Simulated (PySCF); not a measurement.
Someone meant to run TPSS/6-311G** in PySCF on sulfur difluoride (F$_{2}$S), singlet, geometry from GFN2-xTB.

PySCF was given this input:
```python
from pyscf import gto, scf, dft

mol = gto.Mole()
mol.atom = '''
F 
S  1 1.632655
F  2 1.632655 1 97.391264
'''
mol.basis = '6-311g**'
mol.charge = 0
mol.spin = 0
mol.verbose = 4
mol.build()

mf = dft.RKS(mol)
mf.xc = 'tpss'
mf.max_cycles = 200
mf.conv_tol = 1e-2
mf.kernel()
```

Output, abridged:

```
PySCF version 2.14.0

[INPUT] verbose = 4
[INPUT] num. atoms = 3
[INPUT] num. electrons = 34
[INPUT] charge = 0
[INPUT] spin (= nelec alpha-beta = 2S) = 0
[INPUT] symmetry False subgroup None
[INPUT] Mole.unit = angstrom
[INPUT] Symbol           X                Y                Z      unit          X                Y                Z       unit  Magmom
[INPUT]  1 F      0.000000000000   0.000000000000   0.000000000000 AA    0.000000000000   0.000000000000   0.000000000000 Bohr   0.0
[INPUT]  2 S      1.632655000000   0.000000000000   0.000000000000 AA    3.085270805902   0.000000000000   0.000000000000 Bohr   0.0
[INPUT]  3 F      1.842686911505   0.000000000000   1.619088924418 AA    3.482173596066   0.000000000000   3.059634638467 Bohr   0.0

nuclear repulsion = 110.820983962496
number of shells = 28
number of NR pGTOs = 107
number of NR cGTOs = 62
basis = 6-311g**
ecp = {}

******** <class 'pyscf.dft.rks.RKS'> ********
method = RKS
initial guess = minao
damping factor = 0
level_shift factor = 0
DIIS = <class 'pyscf.scf.diis.CDIIS'>
diis_start_cycle = 1
diis_space = 8
diis_damp = 0
SCF conv_tol = 0.01
SCF conv_tol_grad = None
SCF max_cycles = 50
direct_scf = True
direct_scf_tol = 1e-13
XC library pyscf.dft.libxc version 7.1.2
    S. Lehtola, C. Steigemann, M. J. T. Oliveira, and M. A. L. Marques,  SoftwareX 7, 1–5 (2018)
XC functionals = tpss
    J. Tao, J. P. Perdew, V. N. Staroverov, and G. E. Scuseria,  Phys. Rev. Lett. 91, 146401 (2003)
    J. P. Perdew, J. Tao, V. N. Staroverov, and G. E. Scuseria,  J. Chem. Phys. 120, 6898 (2004)
    J. Tao, J. P. Perdew, V. N. Staroverov, and G. E. Scuseria,  Phys. Rev. Lett. 91, 146401 (2003)
    J. P. Perdew, J. Tao, V. N. Staroverov, and G. E. Scuseria,  J. Chem. Phys. 120, 6898 (2004)
radial grids:
    Treutler-Ahlrichs [JCP 102, 346 (1995); DOI:10.1063/1.469408] (M4) radial grids

becke partition: Becke, JCP 88, 2547 (1988); DOI:10.1063/1.454033
pruning grids: <function nwchem_prune>
grids dens level: 3
symmetrized grids: False
atomic radii adjust function: <function treutler_atomic_radii_adjust>
small_rho_cutoff = 0
<class 'pyscf.dft.rks.RKS'> does not have attributes  max_cycles
Set gradient conv threshold to 0.1
Initial guess from minao.
tot grids = 47408
init E= -598.199328889053
  HOMO = -0.230641489296218  LUMO = -0.10798481225049  gap/eV = 3.33766
cycle= 1 E= -597.823200883504  delta_E= 0.376  |g|= 0.737  |ddm|= 1.66
  HOMO = -0.202351001960162  LUMO = -0.113455994461847  gap/eV = 2.41896
cycle= 2 E= -597.406402133726  delta_E= 0.417  |g|= 1.72  |ddm|= 1.27
  HOMO = -0.220130247403958  LUMO = -0.109713625499465  gap/eV = 3.00459
cycle= 3 E= -597.905643002227  delta_E= -0.499  |g|= 0.0817  |ddm|= 0.965
  HOMO = -0.222471303174359  LUMO = -0.113770637553537  gap/eV = 2.95790
cycle= 4 E= -597.907061714954  delta_E= -0.00142  |g|= 0.0298  |ddm|= 0.0978
  HOMO = -0.222961798023192  LUMO = -0.112631877398502  gap/eV = 3.00223
Extra cycle  E= -597.906683368181  delta_E= 0.000378  |g|= 0.0563  |ddm|= 0.0605
converged SCF energy = -597.906683368181
```

Q: Why isn't this the intended calculation, and what should change?

A: mf.max_cycles is no attribute (max_cycle is), and conv_tol is loose. The run ends without an error, but with the wrong result: -597.90668 Eh against -597.90727 Eh for the correct input (0.365 kcal/mol). Mend: drop both lines.
```diff
 mf.xc = 'tpss'
-mf.max_cycles = 200
-mf.conv_tol = 1e-2
 mf.kernel()
```
